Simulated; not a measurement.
Species: Ds. Configuration: [Rn] 5f14 6d9 7s1 (a chosen configuration; the ground configuration is not known).

Method: scalar-relativistic Kohn-Sham, PBEsol, spin-polarised, spherical densities, finite nucleus; open shells are filled with parallel spins first (spin-orbit coupling, left out, can overturn this in heavy ions); Fermi nuclear charge, rms radius 6.05 fm (estimated from 0.836 A^(1/3) + 0.57 fm); computed with a radial shooting solver on a logarithmic mesh with Libxc functionals.

Energy parts (eV):
part                       energy
total                 -1215379.81
kinetic                1583226.69
electron-nucleus      -3216949.34
Hartree                 436016.27
exchange-correlation    -17673.44

Orbitals (lengths in bohr, moments of r in powers of bohr; <r^-3> diverges for s and p1/2):
orbital  occ.  eigenvalue (eV)  <r^-3>       <r^4>
1s up       1        -182861.6       -   6.996e-08
1s down     1        -182861.6       -   6.996e-08
2s up       1        -36886.64       -   8.625e-06
2s down     1        -36886.60       -   8.625e-06
2p up       3        -28084.63  106300  0.00001010
2p down     3        -28084.60  106300  0.00001010
3s up       1        -9828.947       -   0.0003062
3s down     1        -9828.928       -   0.0003062
3p up       3        -7473.999   27760   0.0004422
3p down     3        -7473.980   27760   0.0004422
3d up       5        -5985.528    2504   0.0003551
3d down     5        -5985.502    2504   0.0003551
4s up       1        -2770.956       -    0.005741
4s down     1        -2770.923       -    0.005741
4p up       3        -2008.281    7990    0.009144
4p down     3        -2008.248    7990    0.009144
4d up       5        -1441.744   677.9     0.01113
4d down     5        -1441.706   677.9     0.01113
4f up       7        -907.4599   158.9     0.01027
4f down     7        -907.4242   158.9     0.01027
5s up       1        -699.5158       -     0.08445
5s down     1        -699.4463       -     0.08445
5p up       3        -446.9754    2249      0.1527
5p down     3        -446.9088    2249      0.1527
5d up       5        -242.7443   166.9      0.2675
5d down     5        -242.6701   166.9      0.2673
6s up       1        -118.2273       -       1.584
6s down     1        -117.9796       -       1.575
5f up       7         -55.6869   27.24      0.7566
5f down     7         -55.5549   27.28      0.7500
6p up       3         -52.9314   418.9       4.270
6p down     3         -52.4471   422.2       4.206
7s up       1          -8.4583       -       98.01
7s down     0          -7.4273       -       107.1
6d up       5          -6.1274   14.84       38.82
6d down     4          -5.2304   15.13       40.33

The highest occupied level is 6d down at -5.230 eV. The configuration is held as typed, so some empty levels lie below it. Summed over all electrons, <r^2> = 79.29 bohr^2, which gives a Langevin (diamagnetic) susceptibility term of -62.8 x 10^-6 cm^3/mol. The spin density at the nucleus is 1225 e/bohr^3 (1s 3, 2s -1, 3s 1, 4s 1, 5s 0, 6s -30, 7s 1251). The density falls to 0.001 e/bohr^3 at r = 4.42 bohr. The electron density at the nucleus is 3.357e+07 e/bohr^3 (large components only).

The calculation behind this took 0.4 s of wall time on one thread (processor not recorded).
